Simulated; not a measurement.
Question: The mean radii <r> (bohr) of the occupied orbitals of an atom or ion are listed with their occupations. Method: scalar-relativistic Kohn-Sham, LDA (Slater exchange, VWN5 correlation), spin-polarised, spherical densities, finite nucleus; Fermi nuclear charge, rms radius of each element as measured or else 0.836 A^(1/3) + 0.57 fm; computed with a radial shooting solver on a logarithmic mesh with Libxc functionals.

| orbital | occ. | <r> |
|---|---|---|
| 1s up | 1 | 0.01302 |
| 1s down | 1 | 0.01302 |
| 2s up | 1 | 0.05437 |
| 2s down | 1 | 0.05434 |
| 2p up | 3 | 0.05099 |
| 2p down | 3 | 0.05095 |
| 3s up | 1 | 0.1353 |
| 3s down | 1 | 0.1355 |
| 3p up | 3 | 0.1381 |
| 3p down | 3 | 0.1383 |
| 3d up | 4 | 0.1239 |

Name the element and its charge. Open shells, if any, are filled with parallel spins first.

Answer: Z = 95, americium, charge +73: Am73+ in [Ar] 3d4. The 1s radius gives Z: for a bare nucleus <r> = (2 gamma + 1)/(2Z) with gamma = sqrt(1 - (Z/c)^2), 0.01285 bohr for Z = 95, and screening makes it slightly larger (0.01302 here). The occupations add up to 22, and the charge is Z minus that.

The calculation behind this took 0.11 s of wall time on one thread (processor not recorded).
